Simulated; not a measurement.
Reactions of AlH$_{5}$O$_{3}$Si, SMILES `O[SiH2][Al]([OH])[OH]`.

Gas-phase electronic energies from the program, PBE0-D4/def2-TZVP geometries. CCSD(T)/CBS is the MP2 limit (def2-TZVPP, def2-QZVPP) plus CCSD(T) − MP2 in def2-TZVPP, frozen cores. This one scheme is used for every species. Functionals use def2-TZVPP. B3LYP here is the variant with VWN-RPA as its local correlation; programs differ in this. Each species was taken in one conformer, which may not be the lowest.

| reaction | PBE-D4 (kJ/mol) | HF/CBS(def2) (kJ/mol) | B3LYP-D4 (kJ/mol) | ωB97X-V (kJ/mol) |
| --- | --- | --- | --- | --- |
| `O[SiH2][Al]([OH])[OH]` + `N=C=O` → `O=C=N[SiH2]O` + `[OH][AlH][OH]` | -86 | -139 | -109 | -108 |
| `O[SiH2][Al]([OH])[OH]` + CH₄ → `[CH3][Al]([OH])[SiH2]O` + H₂O | 141 | 164 | 155 | 152 |
| `O[SiH2][Al]([OH])[OH]` + H₂ → `[OH][AlH][SiH2]O` + H₂O | 124 | 117 | 131 | 128 |
| `O[SiH2][Al]([OH])[OH]` + CH₃NH₂ → `N[CH2][Al]([OH])[OH]` + `O[SiH3]` | 28 | 15 | 19 | 19 |
| `O[SiH2][Al]([OH])[OH]` + `[SiH3]P` → `O[SiH2]P[SiH3]` + `[OH][AlH][OH]` | -30 | -31 | -34 | -34 |
| `O[SiH2][Al]([OH])[OH]` → `[OH][Al]([OH])[OH]` + `[SiH2]` | 200 | 159 | 180 | 196 |
| `O[SiH2][Al]([OH])[OH]` + H₂ → `[OH][Al]([OH])[SiH3]` + H₂O | 48 | 46 | 55 | 52 |
| `O[SiH2][Al]([OH])[OH]` + `N=C(N)S` → `N=C(S)N[SiH2]O` + `[OH][AlH][OH]` | -43 | -76 | -63 | -62 |
| `O[SiH2][Al]([OH])[OH]` + H₂S → `[OH][Al]([OH])[SH]` + `O[SiH3]` | -95 | -127 | -107 | -108 |

**Question.** Give the CCSD(T)/CBS values in the same order. (Best estimate.)

**Answer.** The calculation gave: -111, 149, 128, 16, -37, 181, 50, -66, -113 kJ/mol.

Largest T1 diagnostic: 0.018, for `N=C=O`.

Wall-clock times of runs on species here (2 to 12 atoms): PBE-D4/def2-TZVPP single point (21 runs), 0.1 to 5.5 s each on 2 to 4 threads, plus one NVIDIA H100 GPU for one of the runs; PBE0-D4/def2-TZVP vibrational analysis (15 runs), 0.15 s to 2.4 min each on 2 to 4 threads. They ran on various AMD EPYC, Arm Neoverse and Intel Xeon processors (where recorded). Some hosts and some GPUs were shared, so the times are rough. The program was a development build.
